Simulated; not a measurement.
A correction line for SPW92/def2-TZVPP: atomisation energy

The atomisation energy (no zero-point term) in kJ/mol of 7 O-containing radicals: x at SPW92/def2-TZVPP, y at CCSD(T)/CBS estimate. Shapes, held fixed at every level: PBE0-D4/def2-TZVP. Flexible molecules stand in one conformer, not always the lowest. Programs: an electronic-structure code.

```
                          molecule  x (kJ/mol)  y (kJ/mol)
Si3H7O (SMILES [SiH3]O[SiH][SiH3])        3761        3408
                     SiH(CH3)(OH)O        3771        3304
        C2H5OSi (SMILES C=C[SiH]O)        3901        3414
          C3H5O (SMILES [CH2]OC=C)        4123        3536
         C2H7OSi (SMILES CO[SiH]C)        4518        3985
      C3H5O2 (SMILES [CH2]OC(C)=O)        4818           ?
  CH7O2Si2 (SMILES O[SiH]C[SiH2]O)        4845        4284
```

**Question.** Fit y = c + s·x to the known rows and predict y for C3H5O2.

**Answer.** 
1. Means of the 6 rows: x = 4153.17, y = 3655.2.
2. Σ(Δx)² = 976081, Σ(Δx·Δy) = 850926, so the slope is 850926/976081 = 0.87178.
3. Intercept: 3655.2 − (0.87178) × 4153.17 = 34.5. The largest residual of the fit is 95.
4. C3H5O2: 34.5 + 0.87178 × 4818 = 4235 kJ/mol.

CCSD(T)/CBS estimate gives 4094 kJ/mol, so the prediction is off by +141 kJ/mol, more than the largest residual. Uncorrected, SPW92/def2-TZVPP misses C3H5O2 by +724 kJ/mol, and the other rows by 498 on average. The line removes about 80 % of this miss. Left out in turn, the other rows are missed by 66 kJ/mol on average. Spin contamination: C2H5OSi (⟨S²⟩ up to 0.87), C3H5O (⟨S²⟩ up to 0.78). Open shells run unrestricted. The CBS estimate extrapolates MP2 from def2-TZVPP and def2-QZVPP and adds CCSD(T) − MP2 in the triple-zeta set, cores frozen.

Run times: 21 timed runs behind this (inputs of 9 to 12 atoms) took 0.6 s to 14 min of wall time each (median 21 s), on 2 to 4 threads of various AMD EPYC and Arm Neoverse processors (where recorded), plus one NVIDIA H100 GPU for 3 of the runs. Some hosts and some GPUs were shared, and the program was a development build.
